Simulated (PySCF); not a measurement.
Order these species by their calculated properties.

Each SMILES stands for a single optimised conformer of the isolated species, non-relativistic unless stated; the electronic structure was computed with PySCF and density fitting.

Dipoles, sizes and rotational constants follow the conformer. The torsions of the flexible species, by atom-mapped SMILES:
- `[CH3:1][CH2:2][C@@H:3]([CH3:4])[n:5]1[n:6][cH:7][c:8]([C:9]#[N:10])[n:11]1`: C1–C2–C3–C4 175°, C2–C3–N5–N6 120°
- `[CH3:1][CH2:2][S:3](=[O:4])(=[O:5])[NH:6][S:7](=[O:8])(=[O:9])[F:10]`: C1–C2–S3–O4 63°, C2–S3–N6–S7 84°, S3–N6–S7–O8 -177°
- `[CH3:1][SiH:2]([CH3:3])[CH2:4][CH2:5][C:6]#[C:7][C:8]#[N:9]`: C1–Si2–C4–C5 -64°, Si2–C4–C5–C6 -178°
- `[CH2:1]=[C:2]([CH3:3])/[CH:4]=[CH:5]\[c:6]1[cH:7][cH:8][cH:9][cH:10][n:11]1`: C1–C2–C4–C5 -160°, C4–C5–C6–C7 52°
- `[SiH3:1][O:2][SiH2:3][O:4][SiH2:5][n:6]1[cH:7][cH:8][n:9][cH:10]1`: Si1–O2–Si3–O4 5°, O2–Si3–O4–Si5 9°, Si3–O4–Si5–N6 40°, O4–Si5–N6–C7 39°
- `[CH3:1][c:2]1[cH:3][cH:4][cH:5][c:6]([C@H:7]([CH3:8])[C:9]#[N:10])[cH:11]1`: C5–C6–C7–C8 -103°
- `[CH:1]#[C:2][C:3](=[O:4])/[N:5]=[C:6](/[CH3:7])[C:8]#[N:9]`: C2–C3–N5–C6 -101°
- `[CH3:1][C:2]([CH3:3])([CH3:4])[n:5]1[cH:6][c:7]([C:8]#[N:9])[n:10][n:11]1`: C1–C2–N5–C6 -121°
- `[OH:1][CH2:2][C@@:3]12[CH:4][C@H:5]3[C@@H:6]([CH2:7]1)[C@@H:8]23`: O1–C2–C3–C4 170°, H–O1–C2–C3 58°

The conformers of `C#C[C@H]1[SiH2]C/C(=C\F)C1=C` and `CC#CP1C=C(CC)CC1` aren't listed.

**Question.** Rank by dipole moment, highest first (PBE0/pcSseg-1 at GFN2-xTB geometries).
A. `C=C(C)/C=C\c1ccccn1`
B. `CC(C)(C)N1C=C(C#N)N=N1`
C. `n1ccn(c1)[SiH2]O[SiH2]O[SiH3]`
D. `C#CC(/N=C(/C)C#N)=O`
E. `c1(C)cc(ccc1)[C@@H](C#N)C`
F. `C[SiH](C)CCC#CC#N`
G. `CCS(=O)(=O)NS(=O)(=O)F`
H. `CC[C@@H](C)n1ncc(C#N)n1`

**Answer.** B (7.67 D), F (5.84 D), H (4.90 D), D (4.55 D), E (3.88 D), G (3.48 D), C (2.62 D), A (2.16 D).

**Question.** Rank by HOMO energy, lowest first (PBE0/pcSseg-1 at GFN2-xTB geometries).
A. `CC#CP1C=C(CC)CC1`
B. `C=C(C)/C=C\c1ccccn1`
C. `[SiH2](O[SiH3])O[SiH2]n1ccnc1`
D. `C#C[C@H]1[SiH2]C/C(=C\F)C1=C`
E. `Cc1cccc([C@H](C)C#N)c1`
F. `O=C(C#C)/N=C(\C#N)C`
G. `CCS(=O)(=O)NS(=O)(=O)F`

**Answer.** G (-9.48 eV), F (-8.28 eV), E (-7.29 eV), C (-6.88 eV), D (-6.67 eV), B (-6.57 eV), A (-6.37 eV).

**Question.** By how much do the two ends of that ranking differ?

**Answer.** By 3.11 eV, between `CC#CP1C=C(CC)CC1` and `CCS(=O)(=O)NS(=O)(=O)F`.

**Question.** Rank by HOMO–LUMO gap, lowest first (PBE0/pcSseg-1 at GFN2-xTB geometries).
A. `CC(C)(C)n1cc(C#N)nn1`
B. `CC[C@@H](C)n1ncc(C#N)n1`
C. `CCS(=O)(=O)NS(=O)(=O)F`
D. `C=C(C)/C=C\c1ccccn1`
E. `Cc1cccc([C@H](C)C#N)c1`
F. `Cc1cpc(C)c(C)c1C`

**Answer.** D (5.16 eV), F (5.39 eV), E (6.77 eV), B (6.90 eV), A (7.04 eV), C (9.72 eV).

**Question.** Give the two extremes of that set in kcal/mol.

**Answer.** `C=C(C)/C=C\c1ccccn1`: 119 kcal/mol; `CCS(=O)(=O)NS(=O)(=O)F`: 224 kcal/mol.

**Question.** Rank by smallest rotational constant, lowest first (GFN2-xTB).
A. `CC(C)(C)n1cc(C#N)nn1`
B. `C#CC(=O)/N=C(/C)C#N`
C. `[SiH3]O[SiH2]O[SiH2]n1ccnc1`
D. `CC[C@@H](C)n1ncc(C#N)n1`
E. `OC[C@@]12[CH][C@H]3[C@@H](C1)[C@H]32` [radical]
F. `C[SiH](C)CCC#CC#N`

**Answer.** F (0.382 GHz), C (0.524 GHz), A (0.596 GHz), D (0.653 GHz), B (1.029 GHz), E (1.609 GHz).

**Question.** Give the two extremes of that set in cm⁻¹.

**Answer.** `C[SiH](C)CCC#CC#N`: 0.0127 cm⁻¹; `OC[C@@]12[CH][C@H]3[C@@H](C1)[C@H]32` [doublet state]: 0.0537 cm⁻¹.

Cost: 12 timed runs behind this (inputs of 13 to 23 atoms) took 22 s to 3.3 min of wall time each (median 2 min), on one thread of various Arm Neoverse and Intel Xeon processors (where recorded). Some hosts were shared with other jobs.
